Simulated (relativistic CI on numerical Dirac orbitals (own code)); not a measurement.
**Inner-shell lines of Mn XXI**

Computed by Dirac-Coulomb-Breit CI, separate exchange-only KLI orbitals for each configuration, model QED, valence Slater integrals scaled by 0.9 (own radial code, finite nucleus).

CI space: 1s²2s²2p, 1s2s²2p², 1s2s²2p3p, 1s²2s2p², 1s2s2p³, 1s2s2p²3p. Levels of other configurations are missing.

The table holds the strongest lines. The upper levels have an inner-shell vacancy. Auger decay, open to those above the ionisation limit, is not computed, and radiative decays to configurations outside the model are missing too. Absolute energies can be off by a few tenths of a per cent, so close lines can change order. LS names give the leading component, which can be well under half, for lower levels too. Brackets number the levels in order of energy.

```tsv
E (eV)	Upper	Lower	A (s⁻¹)	gA (s⁻¹)
6048.4	1s2s2p³ ²D°5/2 [33]	1s²2s2p² ²P3/2 [10]	1.73e+14	1.04e+15
6053.3	1s2s2p³ ⁴D°7/2 [23]	1s²2s2p² ⁴P5/2 [5]	1.96e+14	1.56e+15
6055.3	1s2s2p³ ²D°3/2 [28]	1s²2s2p² ²D5/2 [7]	9.12e+13	3.65e+14
6056.2	1s2s2p³ ²D°3/2 [34]	1s²2s2p² ²S1/2 [9]	2.07e+14	8.27e+14
6056.3	1s2s2p³ ⁴S°3/2 [24]	1s²2s2p² ⁴P5/2 [5]	2.20e+14	8.81e+14
6056.9	1s2s2p³ ²P°3/2 [31]	1s²2s2p² ²P1/2 [8]	1.65e+14	6.59e+14
6056.9	1s2s2p³ ⁴D°5/2 [21]	1s²2s2p² ⁴P3/2 [4]	1.98e+14	1.19e+15
6057.5	1s2s2p³ ²D°3/2 [28]	1s²2s2p² ²D3/2 [6]	3.16e+14	1.26e+15
6058.2	1s2s2p³ ²P°1/2 [32]	1s²2s2p² ²P1/2 [8]	1.53e+14	3.06e+14
6058.3	1s2s2p³ ²P°1/2 [35]	1s²2s2p² ²S1/2 [9]	1.56e+14	3.11e+14
6059.3	1s2s2p³ ²D°5/2 [29]	1s²2s2p² ²D5/2 [7]	4.59e+14	2.76e+15
6060.8	1s2s²2p² ²D5/2 [17]	1s²2s²2p ²P°3/2 [2]	1.81e+14	1.09e+15
6061.6	1s2s2p³ ⁴D°3/2 [20]	1s²2s2p² ⁴P1/2 [3]	2.59e+14	1.04e+15
6061.9	1s2s2p³ ⁴S°3/2 [24]	1s²2s2p² ⁴P3/2 [4]	3.67e+14	1.47e+15
6063.6	1s2s2p³ ⁴D°1/2 [22]	1s²2s2p² ⁴P1/2 [3]	2.00e+14	4.00e+14
6065.3	1s2s2p³ ²P°3/2 [36]	1s²2s2p² ²P3/2 [10]	1.70e+14	6.81e+14
6067.6	1s2s2p³ ²P°3/2 [31]	1s²2s2p² ²D5/2 [7]	7.92e+13	3.17e+14
6068.5	1s2s2p³ ⁴P°5/2 [26]	1s²2s2p² ⁴P5/2 [5]	2.15e+14	1.29e+15
6068.7	1s2s2p³ ⁴P°3/2 [27]	1s²2s2p² ⁴P5/2 [5]	1.94e+14	7.78e+14
6068.9	1s2s²2p² ²D3/2 [15]	1s²2s²2p ²P°1/2 [1]	2.70e+14	1.08e+15
6069.0	1s2s²2p² ²P1/2 [16]	1s²2s²2p ²P°1/2 [1]	4.69e+14	9.37e+14
6069.0	1s2s2p³ ²S°1/2 [37]	1s²2s2p² ²P3/2 [10]	5.35e+14	1.07e+15
6069.8	1s2s2p³ ²P°3/2 [31]	1s²2s2p² ²D3/2 [6]	1.75e+14	7.00e+14
6071.1	1s2s2p³ ²P°1/2 [32]	1s²2s2p² ²D3/2 [6]	3.33e+14	6.67e+14
6071.1	1s2s2p³ ²P°1/2 [35]	1s²2s2p² ²P1/2 [8]	2.06e+14	4.13e+14
6071.4	1s2s²2p² ²P3/2 [18]	1s²2s²2p ²P°3/2 [2]	5.19e+14	2.07e+15
6073.4	1s2s2p³ ⁴P°1/2 [25]	1s²2s2p² ⁴P3/2 [4]	1.99e+14	3.97e+14
6073.9	1s2s2p³ ²D°5/2 [33]	1s²2s2p² ²D5/2 [7]	6.88e+13	4.13e+14
6079.8	1s2s2p³ ²D°3/2 [34]	1s²2s2p² ²D5/2 [7]	1.88e+14	7.54e+14
6081.5	1s2s²2p² ²S1/2 [19]	1s²2s²2p ²P°3/2 [2]	2.36e+14	4.73e+14
6995.5	1s2s2p²3p ⁴D°7/2 [68]	1s²2s2p² ⁴P5/2 [5]	4.93e+13	3.95e+14
6996.2	1s2s2p²3p ⁴D°5/2 [62]	1s²2s2p² ⁴P3/2 [4]	5.12e+13	3.07e+14
6997.4	1s2s2p²3p ⁴P°5/2 [71]	1s²2s2p² ⁴P5/2 [5]	4.74e+13	2.84e+14
7025.3	1s2s²2p3p ²D3/2 [44]	1s²2s²2p ²P°1/2 [1]	7.31e+13	2.93e+14
7026.1	1s2s²2p3p ²D5/2 [56]	1s²2s²2p ²P°3/2 [2]	7.19e+13	4.31e+14
```

Timing: the calculation behind this took 0.17 s on one thread (processor not recorded).
